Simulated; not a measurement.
Consider the formal exchange of groups at a B–C bond: `CB([SiH3])[SiH3]` + `[AlH3]` → `[AlH2][B]([SiH3])[SiH3]` + CH₄.

Gas-phase electronic energies from the program, PBE0-D4/def2-TZVP geometries. CCSD(T)/CBS is the MP2 limit (def2-TZVPP, def2-QZVPP) plus CCSD(T) − MP2 in def2-TZVPP, frozen cores. This one scheme is used for every species. Functionals use def2-TZVPP.

`CB([SiH3])[SiH3]`:

Cartesian coordinates in Å:
```
C 0.525 1.350 1.007
B 0.088 0.176 0.087
Si 0.798 -1.688 0.398
Si -1.259 0.421 -1.395
H 1.471 1.216 1.536
H 0.480 2.345 0.559
H -0.255 1.340 1.791
H -0.161 -2.765 0.027
H 1.256 -1.925 1.797
H 1.989 -1.825 -0.495
H -1.463 1.836 -1.821
H -2.568 -0.099 -0.895
H -0.901 -0.382 -2.598
```

`[AlH3]`:

```xyz
4

Al    0.000    0.000    0.000
H    -1.452   -0.637   -0.032
H     0.911   -0.037   -1.298
H     0.541    0.673    1.330
```

`[AlH2][B]([SiH3])[SiH3]`:

Cartesian coordinates in Å:
```
Al -1.414 1.810 -0.094
B -0.127 0.162 -0.008
Si 1.453 0.093 1.212
Si -0.381 -1.463 -1.140
H -2.760 1.820 0.756
H -1.056 3.058 -1.014
H 1.866 -1.282 1.614
H 1.363 0.928 2.442
H 2.535 0.666 0.351
H -1.105 -1.255 -2.425
H -1.244 -2.318 -0.265
H 0.870 -2.219 -1.430
```

CH₄:

Z-matrix (Å, degrees):
```
C
H 1 1.090
H 1 1.090 2 109.5
H 1 1.090 2 109.5 3 -120.0
H 1 1.090 2 109.5 3 120.0
```

Problem. Is it downhill or uphill in electronic energy at CCSD(T)/CBS, and by how much? (An estimate is asked.)

Solution. Computed: Downhill: ΔE = -1.4 kcal/mol.

Problem. What do these levels give: PBE-D4, ωB97M-V, PBE, HF/def2-TZVPP, MP2/def2-TZVPP, SCS-MP2/def2-TZVPP, CCSD/def2-TZVPP, HF/def2-QZVPP, MP2/def2-QZVPP, SCS-MP2/def2-QZVPP, MP2/CBS(def2), CCSD/CBS(def2)? (Best estimate.)

Solution. Computed: PBE-D4 -2.7, ωB97M-V 0.2, PBE -2.7, HF/def2-TZVPP 0.7, MP2/def2-TZVPP 0.0, SCS-MP2/def2-TZVPP 0.2, CCSD/def2-TZVPP -0.9, HF/def2-QZVPP 0.8, MP2/def2-QZVPP 0.0, SCS-MP2/def2-QZVPP 0.2, MP2/CBS(def2) -0.1, CCSD/CBS(def2) -1.0 kcal/mol.

Largest T1 diagnostic among the species: 0.015.

From PBE to PBE0 (25 % exact exchange), in def2-TZVPP and without D4, ΔE moves by +0.7 kcal/mol.

Wall times of runs on species here (4 to 13 atoms): B97M-V/def2-TZVPP single point (3 runs), 1 to 3.2 s each on 2 threads, plus one NVIDIA H100 GPU for one of the runs; wB97M-V/def2-TZVPP single point (4 runs), 0.9 to 14 s each on 2 to 4 threads, plus one NVIDIA H100 GPU for one of the runs; CCSD(T)/def2-QZVPP single point (2 runs), 4.8 to 4.9 s each on 2 threads; MP2/def2-QZVPP single point (2 runs), 17 to 25 s each on 4 threads. They ran on AMD EPYC 7R13 or Arm Neoverse V1 (where recorded). Some hosts and some GPUs were shared, so the times are rough. The program was a development build.
